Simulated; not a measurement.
Values are calculated unless marked as measured or tabulated.
Kinetic energies: the exact non-interacting value of the Kohn-Sham orbitals and orbital-free approximations, in hartree. Species: Cr17+ [He] 2s2 2p3; No+ [Rn] 5f14 7s1; Mg+ [Ne] 3s1. Code: a radial shooting solver on a logarithmic mesh with Libxc functionals. Model: non-relativistic Kohn-Sham, LDA (Slater exchange, Perdew-Wang correlation), spin-polarised, spherical densities, point nucleus. Every spin shell is full or empty, so the densities are truly spherical. Functionals are evaluated on that one density, not self-consistently.

functional,Cr17+,No+,Mg+
exact,833.974,32774.9,198.278
Thomas-Fermi,766.46,31380,182.52
von Weizsacker,578.50,10681,131.29
TF + vW,1345.0,42061,313.82
TF + vW/9,830.74,32566,197.11
TF + vW/5,882.16,33516,208.78
LC94,834.10,32787,198.36
APBEK,834.57,32792,198.63
revAPBEK,838.71,32831,199.46
Perdew 92,830.86,32569,197.14
Thakkar,833.02,32500,198.14
Pearson,812.67,32525,194.29
LKT,1145.2,37533,265.82
PG1,1094.7,36475,253.46
DePristo-Kress,830.19,32710,198.09
Ernzerhof,841.19,32627,198.68

Timing: 3 timed runs behind this took 0.13 to 0.52 s of wall time each, on one thread (processor not recorded).
